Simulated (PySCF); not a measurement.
One of the candidates below gave these computed data.

All candidates are C5H14SSi.

| technique | computed result |
| --- | --- |
| 1H NMR | chemical shifts (computed TMS as zero) by class: 3.84 (3 H), 2.63 (2 H), 2.38 (2 H), 1.44 (2 H), 1.27 (3 H), 1.07 (2 H) ppm [GIAO PBE0/pcSseg-1] |
| 13C NMR | chemical shifts (computed TMS as zero) by class: 36.5 (1 C), 26.3 (1 C), 24.3 (1 C), 15.3 (1 C), 7.5 (1 C) ppm [GIAO PBE0/pcSseg-1] |
| Rotational structure | rotational constants A, B, C: 3.167, 0.706, 0.672 GHz [GFN2-xTB] |
| NMR, other nuclei | isotropic shieldings of nuclei other than C and H, by class: 419 (1 Si), 521 (1 S) ppm [GIAO PBE0/pcSseg-1] |
| Dipole | 1.48 D [PBE0/pcSseg-1] |

Electronic properties: PySCF, gas phase, density fitting. Levels stand in brackets. One conformer (not necessarily the lowest) at the GFN2-xTB geometry, without solvent, vibrations or thermal averaging. NMR values are class means; diastereotopic atoms form classes of their own.

Task: Which candidate is it?
A. `C[SiH2]C[C@H](C)CS`
B. `CC[C@H](C[SiH3])SC`
C. `CCSCCC[SiH3]`

Result: C. It is `CCSCCC[SiH3]`. Numbering: `[CH3:1][CH2:2][S:3][CH2:4][CH2:5][CH2:6][SiH3:7]`. Its formula, C5H14SSi, gives 0 degrees of unsaturation, so no ring and no π bond. 5 carbons fall into 5 classes; from least to most shielded: sp3 carbon bound to sulfur [C4] (36.5 ppm), sp3 carbon bound to sulfur [C2] (26.3 ppm), chain CH2 carbon [C5] (24.3 ppm), methyl carbon [C1] (15.3 ppm), sp3 carbon bound to silicon [C6] (7.5 ppm). Hydrogen classes from least to most shielded: 3 H on an SiH3 silicon, Si7 (3.84 ppm), 2 H on an sp3 carbon bound to sulfur, C4 (2.63 ppm, a mean of values up to 1.3 ppm apart in this geometry), 2 H on an sp3 carbon bound to sulfur, C2 (2.38 ppm, a mean of values up to 0.7 ppm apart in this geometry), 2 H on a chain CH2 carbon, C5 (1.44 ppm), 3 H on a methyl carbon, C1 (1.27 ppm), 2 H on an sp3 carbon bound to silicon, C6 (1.07 ppm, a mean of values up to 1.8 ppm apart in this geometry). The other shieldings belong to: 419 ppm, SiH3 silicon [Si7]; 521 ppm, sulfide sulfur [S3]. The optimised geometry has point group C1 and is an asymmetric top.

The others, at the same levels:
- `CC[C@H](C[SiH3])SC` fails: its computed 13C shifts are 52.0 (1 C), 27.4 (1 C), 19.0 (1 C), 15.6 (1 C), 10.0 (1 C) ppm, 1H shifts are 3.89 (3 H), 2.19 (1 H), 1.89 (3 H), 1.69 (1 H), 1.48 (1 H), 1.35 (1 H), 1.24 (3 H), 1.20 (1 H) ppm and rotational constant A is 2.248 GHz (against 3.167 GHz).
- `C[SiH2]C[C@H](C)CS` fails: its computed 13C shifts are 42.9 (1 C), 39.2 (1 C), 22.5 (1 C), 20.1 (1 C), -9.3 (1 C) ppm, 1H shifts are 4.29 (1 H), 4.15 (1 H), 2.90 (1 H), 1.62 (1 H), 1.23 (3 H), 1.23 (1 H), 0.96 (1 H), 0.78 (1 H), 0.37 (1 H), 0.11 (3 H) ppm and rotational constant A is 3.689 GHz (against 3.167 GHz).

Each candidate is one conformer, not necessarily the lowest. Dipoles, sizes and rotational constants follow the conformer. The torsions of the flexible species, by atom-mapped SMILES:
- `[CH3:1][CH2:2][S:3][CH2:4][CH2:5][CH2:6][SiH3:7]`: C1–C2–S3–C4 65°, C2–S3–C4–C5 65°, S3–C4–C5–C6 61°, C4–C5–C6–Si7 -176°
- `[CH3:1][CH2:2][C@H:3]([CH2:4][SiH3:5])[S:6][CH3:7]`: C1–C2–C3–C4 -175°, C2–C3–C4–Si5 74°, C2–C3–S6–C7 64°
- `[CH3:1][SiH2:2][CH2:3][C@H:4]([CH3:5])[CH2:6][SH:7]`: C1–Si2–C3–C4 -48°, Si2–C3–C4–C5 -63°, C3–C4–C6–S7 -173°, H–S7–C6–C4 61°

Cost: 3 timed runs behind this (PBE0/pcSseg-1 NMR shielding; inputs of 21 atoms) needed 29 s to 1.9 min of wall time each, on one thread of various Arm Neoverse and Intel Xeon processors. The hosts were shared with other jobs.
